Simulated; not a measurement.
C3H7ClSi can be A, `C[C@H]1[SiH2][C@@H]1Cl`, or B, `C=C(Cl)[SiH2]C`.

Isolated molecules relaxed with PBE0-D4/def2-TZVP; ΔE leaves out vibrations. CCSD(T)/CBS adds triple-zeta CCSD(T) − MP2 to the extrapolated MP2 energy (def2 sets, frozen cores). Functionals use def2-TZVPP. B3LYP here is the variant with VWN-RPA as its local correlation; programs differ in this. Each species was taken in one conformer, which may not be the lowest.

Task: Which isomer does CCSD(T)/CBS put lower? Give the gap. (Estimate.)

Result: The calculation gave: B, by 22.7 kcal/mol.

Task: Give E(B) − E(A) in kcal/mol with LDA (SPW92), B3LYP, B3LYP-D4, B2PLYP, CCSD(T)/def2-SVP, MP2/def2-TZVPP, BLYP-D4. (Best estimate.)

Result: Computed: LDA (SPW92) -14.9, B3LYP -24.3, B3LYP-D4 -24.4, B2PLYP -23.6, CCSD(T)/def2-SVP -20.9, MP2/def2-TZVPP -21.1, BLYP-D4 -25.3. None reverses the order clearly.

Task: Does the order hold for the free energy at 298.15 K (harmonic terms from PBE0-D4)? (Best estimate.)

Result: the program gave: Yes: G(B) − G(A) = -24.7 kcal/mol, for one conformer each.

Largest T1 diagnostic: 0.011.

From BLYP to BHLYP (50 % exact exchange), in def2-TZVPP and without D4, E(B) − E(A) moves by +1.0 kcal/mol. Leaving LDA and LC-ωPBE aside and taking each functional with its dispersion term where it has one, the values spread over 6.3 kcal/mol, from BLYP-D4 to PBE0-D4. LDA lies +4.6 kcal/mol from PBE without D4.

Wall times of runs on species here (12 atoms): BLYP-D4/def2-TZVPP single point (2 runs), 2.5 to 2.8 s each; PBE0-D4/def2-TZVPP single point (2 runs), 3.9 to 4.1 s each; PBE0-D4/def2-TZVP relaxation (2 runs), 37 to 41 s each; PBE0-D4/def2-TZVP vibrational analysis (2 runs), 3.2 to 11 min each. They ran on 4 threads of Arm Neoverse V2 (where recorded). Some hosts were shared, so the times are rough. The program was a development build.
